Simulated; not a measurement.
Problem. The radon ion Rn0.375+, 85.625 electrons, occupied as [Xe] 4f14 5d10 6s(up 1, down 0.625) 6p6 (fractional occupations, a model configuration). Calculated with a radial shooting solver on a logarithmic mesh with Libxc functionals: scalar-relativistic Kohn-Sham, SCAN, spin-polarised, spherical densities, finite nucleus; meta-GGA in the generalised Kohn-Sham scheme; Fermi nuclear charge, rms radius 5.6915 fm. Some entries of the table are withheld. Estimate them.

| orbital | occ. | eigenvalue (hartree) | r(max) (bohr) | <r> (bohr) |
|---|---|---|---|---|
| 1s up | 1 | -3626.011 | 0.009125 | 0.01504 |
| 1s down | 1 | -3626.010 | 0.009125 | 0.01504 |
| 2s up | 1 | -661.6295 | 0.05338 | 0.06323 |
| 2s down | 1 | -661.6289 | 0.05338 | 0.06323 |
| 2p up | 3 | -561.0793 | 0.04490 | 0.05799 |
| 2p down | 3 | -561.0787 | 0.04490 | 0.05799 |
| 3s up | 1 | -162.9141 | 0.1506 | 0.1630 |
| 3s down | 1 | -162.9137 | 0.1506 | 0.1630 |
| 3p up | 3 | -134.3412 | 0.1517 | 0.1659 |
| 3p down | 3 | -134.3407 | 0.1517 | 0.1659 |
| 3d up | 5 | -106.8550 | 0.1240 | 0.1507 |
| 3d down | 5 | -106.8544 | 0.1240 | 0.1507 |
| 4s up | 1 | -39.22527 | 0.3375 | 0.3565 |
| 4s down | 1 | -39.22483 | 0.3375 | 0.3565 |
| 4p up | 3 | -29.83031 | 0.3574 | 0.3812 |
| 4p down | 3 | -29.82991 | 0.3574 | 0.3812 |
| 4d up | 5 | -19.45378 | 0.3621 | 0.3986 |
| 4d down | 5 | -19.45303 | 0.3621 | 0.3986 |
| 4f up | 7 | -8.18884 | 0.3212 | 0.4072 |
| 4f down | 7 | -8.18757 | 0.3212 | 0.4072 |
| 5s down | 1 | -7.67735 | 0.7204 | 0.7707 |
| 5s up | 1 | -7.67526 | 0.7203 | 0.7704 |
| 5p down | 3 | -4.94213 | (1) | 0.8708 |
| 5p up | 3 | -4.93944 | (2) | 0.8706 |
| 5d up | 5 | -1.87884 | (3) | 1.076 |
| 5d down | 5 | -1.87855 | (4) | 1.075 |
| 6s up | 1 | -0.96615 | 1.643 | 1.864 |
| 6s down | 0.625 | -0.95187 | 1.636 | 1.864 |
| 6p up | 3 | -0.42096 | 2.025 | 2.385 |
| 6p down | 3 | -0.40894 | 2.066 | 2.411 |

Solution. 
(1) 5p down r(max) (bohr): 0.8013
(2) 5p up r(max) (bohr): 0.8012
(3) 5d up r(max) (bohr): 0.9311
(4) 5d down r(max) (bohr): 0.9311

Run time: the run behind this took 0.35 s of wall time on one thread of AMD EPYC 7R43. The host was shared, so the time is rough.
